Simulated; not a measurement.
The numbers below are computed, except where a source is named.
Species: Md. Configuration: [Rn] 5f13 7s2. Level of theory: Dirac Kohn-Sham, SOGGA, spin-unpolarised, spherical densities, finite nucleus; open shells fill j = l - 1/2 first; Fermi nuclear charge, rms radius 5.89 fm (estimated from 0.836 A^(1/3) + 0.57 fm) (a radial shooting solver on a logarithmic mesh with Libxc functionals).

X-ray form factor f0, the Fourier transform of the density (f0(0) = 101):

sin(theta)/lambda (1/angstrom),f0 (electrons)
0.05,99.507
0.1,95.884
0.15,91.385
0.2,86.583
0.25,81.709
0.3,76.949
0.4,68.306
0.5,61.123
0.6,55.245
0.8,46.270
1,39.699
1.25,33.453
1.5,28.428
2,20.768

The run behind this took 0.2 s of wall time on one thread of Arm Neoverse V2. The host was shared, so the time is rough.
